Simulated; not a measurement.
U59+, configuration [Ar] 3d10 4s2 4p3.

All-electron calculation, Dirac Kohn-Sham, LB94 model potential, spin-unpolarised, spherical densities, finite nucleus; open shells fill j = l - 1/2 first; Fermi nuclear charge, rms radius 5.8571 fm. Program: a radial shooting solver on a logarithmic mesh with Libxc functionals.

Energy parts (hartree):
part                   energy
kinetic            31487.4030
electron-nucleus  -60627.0967
Hartree             4271.9275
(The LB94 potential has no energy functional, so no total or exchange-correlation energy is given.)

Orbitals (lengths in bohr, moments of r in powers of bohr; r(max) is where P^2 peaks):
\begin{tabular}{lrrrrrr}
orbital & occ. & eigenvalue (hartree) & r(max) & <r> & <r^4> & small-component weight \\ \hline
1s1/2 & 2 & -4392.091 & 0.008124 & 0.01364 & 1.952e-07 & 1.27e-01 \\
2s1/2 & 2 & -924.8656 & 0.04848 & 0.05637 & 0.00002624 & 3.01e-02 \\
2p1/2 & 2 & -898.3264 & 0.03453 & 0.04558 & 0.00001492 & 3.03e-02 \\
2p3/2 & 4 & -756.2180 & 0.04348 & 0.05576 & 0.00002814 & 2.57e-02 \\
3s1/2 & 2 & -323.4663 & 0.1359 & 0.1449 & 0.0008754 & 1.06e-02 \\
3p1/2 & 2 & -311.4526 & 0.1256 & 0.1357 & 0.0007339 & 1.06e-02 \\
3p3/2 & 4 & -277.5560 & 0.1428 & 0.1529 & 0.001134 & 9.30e-03 \\
3d3/2 & 4 & -258.6713 & 0.1094 & 0.1315 & 0.0007001 & 9.15e-03 \\
3d5/2 & 6 & -251.6682 & 0.1140 & 0.1366 & 0.0007925 & 8.83e-03 \\
4s1/2 & 2 & -158.0416 & 0.2859 & 0.2878 & 0.01214 & 4.87e-03 \\
4p1/2 & 2 & -152.7638 & 0.2796 & 0.2820 & 0.01160 & 4.81e-03 \\
4p3/2 & 1 & -141.0254 & 0.3063 & 0.3068 & 0.01597 & 4.37e-03 \\
\end{tabular}

The highest occupied level is 4p3/2 at -3837.5 eV. For comparison, the ionisation energy in NIST's Atomic Spectra Database is 3827 eV (theoretical). In exact Kohn-Sham theory the highest level is minus the ionisation energy; the functional's error, spin-orbit coupling or QED terms that a run lacks, the filling of open shells and the uncertainty of a tabulated value can all part the two. The electron density at the nucleus is 6.152e+06 e/bohr^3. The density falls to 0.001 e/bohr^3 at r = 0.76 bohr. Summed over all electrons, <r^2> = 0.9139 bohr^2, which gives a Langevin (diamagnetic) susceptibility term of -0.724 x 10^-6 cm^3/mol.

Beside tabulated values, note that spin-unpolarised runs miss the spin-polarisation part of the exchange energy of open shells.

The run behind this took 0.17 s on one thread (processor not recorded).
